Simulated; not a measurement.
Reactions of CH$_{5}$ClInN (`[CH3][In]([NH2])[Cl]`).

Program: an electronic-structure code. Geometries: PBE0-D4/def2-TZVP. ΔE: electronic, gas phase. CBS: MP2 limit from def2 TZ/QZ plus the TZ coupled-cluster correction, frozen cores. This one scheme is used for every species. Functionals use def2-TZVPP. B3LYP here is the variant with VWN-RPA as its local correlation; programs differ in this. def2 core potentials past Kr. For Ga, In outer-core shells are correlated without core-valence functions, which leaves a few kJ/mol of doubt a bond. Scalar relativity is left out up to krypton. Each species was taken in one conformer, which may not be the lowest.

```tsv
reaction	r2SCAN-D4 (kJ/mol)	PBE0-D4 (kJ/mol)	B3LYP-D4 (kJ/mol)	CCSD(T)/CBS(def2) (kJ/mol)
`[CH3][In]([NH2])[Cl]` + `[CH3][Ga]([F])[SH]` → `C[S][Ga]([CH3])[F]` + `[NH2][InH][Cl]`	48	46	46	54
`[CH3][In]([NH2])[Cl]` + CH₃OH → `C[O][In]([CH3])[NH2]` + HCl	104	108	102	99
`[CH3][In]([NH2])[Cl]` + `BSC(O)O` → `BSC(O)OC` + `[NH2][InH][Cl]`	66	67	63	74
`[CH3][In]([NH2])[Cl]` + `C#N` → `[CH3][In]([Cl])[C]#N` + NH₃	-24	-28	-24	-23
`[CH3][In]([NH2])[Cl]` + CH₃OH → `C[O][In]([CH3])[Cl]` + NH₃	-23	-17	-22	-20
`[CH3][In]([NH2])[Cl]` + H₂ → `[CH3][InH][Cl]` + NH₃	-7	-14	-9	-1
`[CH3][In]([NH2])[Cl]` + `CCO` → `CC[O][In]([CH3])[Cl]` + NH₃	-26	-20	-26	-25
```

Largest T1 diagnostic: 0.015, for `C[O][In]([CH3])[NH2]`.

Wall-clock times of runs on species here: PBE0-D4/def2-TZVP vibrational analysis (13 runs), 0.15 s to 2.6 min each. They ran on 2 to 4 threads of AMD EPYC 7R13 or AMD EPYC 9R45 (where recorded), plus one NVIDIA H100 GPU for 2 of the runs. Some shared hosts and GPUs; development build.
